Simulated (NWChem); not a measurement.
System: CH₃FN₂OSi; SMILES N[Si@]1(F)N=CO1

NWChem input:

```
start job
memory heap 200 mb stack 900 mb global 1100 mb
geometry units angstroms noautoz
  N     -1.208624     1.453373    -0.202868
  Si     0.026157     0.319066    -0.113298
  F      1.407100     1.134843    -0.016328
  N     -0.049579    -1.148852    -1.083495
  C     -0.043625    -1.731705     0.062204
  O      0.017088    -0.908012     1.141603
  H     -1.093371     2.416570     0.085768
  H     -2.158377     1.214511    -0.457003
  H     -0.085910    -2.813192     0.265264
end
basis spherical
  * library def2-svp
end
dft
  xc b3lyp
  grid xfine
  iterations 150
  mulliken
end
task dft gradient
```

Excerpt of the output:

```
             Northwest Computational Chemistry Package (NWChem) 7.3.0
             --------------------------------------------------------

 C1  symmetry detected

                             Geometry "geometry" -> ""
                             -------------------------

 Output coordinates in angstroms (scale by  1.889725989 to convert to a.u.)

  No.       Tag          Charge          X              Y              Z
 ---- ---------------- ---------- -------------- -------------- --------------
    1 N                    7.0000    -1.25288722     1.43000201     0.16023808
    2 Si                  14.0000    -0.00911120     0.32496952    -0.06622093
    3 F                    9.0000     1.35440233     1.16823102    -0.17410861
    4 N                    7.0000    -0.24921296    -1.07558517    -1.10670116
    5 C                    6.0000    -0.01775608    -1.73409342    -0.02726896
    6 O                    8.0000     0.23669427    -0.98383789     1.07709968
    7 H                    1.0000    -1.09722787     2.37420494     0.48977329
    8 H                    1.0000    -2.23048976     1.18404508     0.07381538
    9 H                    1.0000    -0.00666293    -2.82755681     0.10253963

 Effective nuclear repulsion energy (a.u.)     312.5978342063

                                 NWChem DFT Module
                                 -----------------

 Summary of "ao basis" -> "ao basis" (spherical)
 ------------------------------------------------------------------------------
       Tag                 Description            Shells   Functions and Types
 ---------------- ------------------------------  ------  ---------------------
 N                          def2-svp                 6       14   3s2p1d
 Si                         def2-svp                 8       18   4s3p1d
 F                          def2-svp                 6       14   3s2p1d
 C                          def2-svp                 6       14   3s2p1d
 O                          def2-svp                 6       14   3s2p1d
 H                          def2-svp                 3        5   2s1p

            General Information
            -------------------
          SCF calculation type: DFT
          Wavefunction type:  closed shell.
          No. of atoms     :     9
          No. of electrons :    54
           Alpha electrons :    27
            Beta electrons :    27
          Charge           :     0
          Spin multiplicity:     1
          Use of symmetry is: off; symmetry adaption is: off
          Maximum number of iterations: 150
          AO basis - number of functions:   103
                     number of shells:    47
          Convergence on energy requested:  1.00D-06
          Convergence on density requested:  1.00D-05
          Convergence on gradient requested:  5.00D-04

              XC Information
              --------------
                         B3LYP Method XC Potential
                     Hartree-Fock (Exact) Exchange  0.200
                        Slater Exchange Functional  0.800 local
                    Becke 1988 Exchange Functional  0.720 non-local
              Lee-Yang-Parr Correlation Functional  0.810
                  VWN I RPA Correlation Functional  0.190 local

             Grid Information
             ----------------
          Grid used for XC integration:  xfine
          Radial quadrature: Mura-Knowles
          Angular quadrature: Lebedev.
          Tag              B.-S. Rad. Rad. Pts. Rad. Cut. Ang. Pts.
          ---              ---------- --------- --------- ---------
          N                   0.65      100          12.0      1454
          Si                  1.10      125          10.0      1454
          F                   0.50      100          11.0      1454
          C                   0.70      100          12.0      1454
          O                   0.60      100          11.0      1454
          H                   0.35      100          13.0      1202
          Grid pruning is: on
          Number of quadrature shells:   925
          Spatial weights used:  Erf1

      Superposition of Atomic Density Guess
      -------------------------------------

 Sum of atomic energies:        -610.33322031

      Non-variational initial energy
      ------------------------------

 Total energy =    -613.018731
 1-e energy   =   -1463.831921
 2-e energy   =     538.215356
 HOMO         =      -0.363216
 LUMO         =       0.014482

     ---------------------------------------------
      Total Density - Mulliken Population Analysis
     ---------------------------------------------

[...]

                         DFT ENERGY GRADIENTS

    atom               coordinates                        gradient
                 x          y          z           x          y          z
   1 N      -2.367614   2.702312   0.302806    0.000947  -0.000806  -0.000026
   2 Si     -0.017218   0.614103  -0.125139    0.000173  -0.003703   0.000284
   3 F       2.559449   2.207637  -0.329018   -0.002909  -0.001803   0.000337
   4 N      -0.470944  -2.032561  -2.091362    0.000686  -0.000149   0.003182
   5 C      -0.033554  -3.276961  -0.051531    0.000645   0.009607   0.002545
   6 O       0.447287  -1.859184   2.035423   -0.001223  -0.002006  -0.005762
   7 H      -2.073460   4.486597   0.925537    0.000046  -0.001580  -0.000523
   8 H      -4.215014   2.237521   0.139491    0.001657   0.000105   0.000073
   9 H      -0.012591  -5.343308   0.193772   -0.000022   0.000335  -0.000110
```

Level: B3LYP/def2-SVP. All runs use the structure optimised with PBE0/def2-SVP.
